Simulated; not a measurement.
The numbers below are computed, except where a source is named.
Species: Pu LXIV. Configuration: [Ar] 3d10 4s2 4p1.

Level of theory: scalar-relativistic Kohn-Sham, SCAN, spin-polarised, spherical densities, finite nucleus; open shells are filled with parallel spins first (spin-orbit coupling, left out, can overturn this in heavy ions); meta-GGA in the generalised Kohn-Sham scheme; Fermi nuclear charge, rms radius 5.8948 fm (a radial shooting solver on a logarithmic mesh with Libxc functionals).

Energy parts (hartree):
| part | energy |
|---|---|
| total | -26112.7060 |
| kinetic | 31526.1389 |
| electron-nucleus | -61388.2611 |
| Hartree | 4086.2661 |
| exchange-correlation | -336.8499 |

Orbitals (lengths in bohr, moments of r in powers of bohr):
| orbital | occ. | eigenvalue (hartree) | <1/r> | <r^2> |
|---|---|---|---|---|
| 1s up | 1 | -4639.974 | 127.4 | 0.0002463 |
| 1s down | 1 | -4639.912 | 127.4 | 0.0002463 |
| 2s up | 1 | -991.6712 | 30.15 | 0.003652 |
| 2s down | 1 | -991.6345 | 30.15 | 0.003652 |
| 2p up | 3 | -843.1623 | 24.88 | 0.003297 |
| 2p down | 3 | -843.1049 | 24.88 | 0.003297 |
| 3s up | 1 | -352.0184 | 11.31 | 0.02263 |
| 3s down | 1 | -351.9696 | 11.30 | 0.02262 |
| 3p up | 3 | -310.2763 | 9.844 | 0.02413 |
| 3p down | 3 | -310.2137 | 9.843 | 0.02412 |
| 3d up | 5 | -276.6912 | 9.100 | 0.01983 |
| 3d down | 5 | -276.6159 | 9.101 | 0.01982 |
| 4s up | 1 | -173.5410 | 5.543 | 0.08669 |
| 4s down | 1 | -173.0957 | 5.548 | 0.08660 |
| 4p up | 1 | -157.7841 | 5.000 | 0.09495 |

The highest occupied level is 4p up at -4293.5 eV. For comparison, the ionisation energy in NIST's Atomic Spectra Database is 4585 eV (theoretical). In exact Kohn-Sham theory the highest level is minus the ionisation energy; the functional's error, spin-orbit coupling or QED terms that a run lacks, the filling of open shells and the uncertainty of a tabulated value can all part the two.

Empty levels of this run are not shown, since the potential may be unsettled where no density lies.

Cost: the calculation behind this needed 0.33 s of wall time on one thread (processor not recorded).
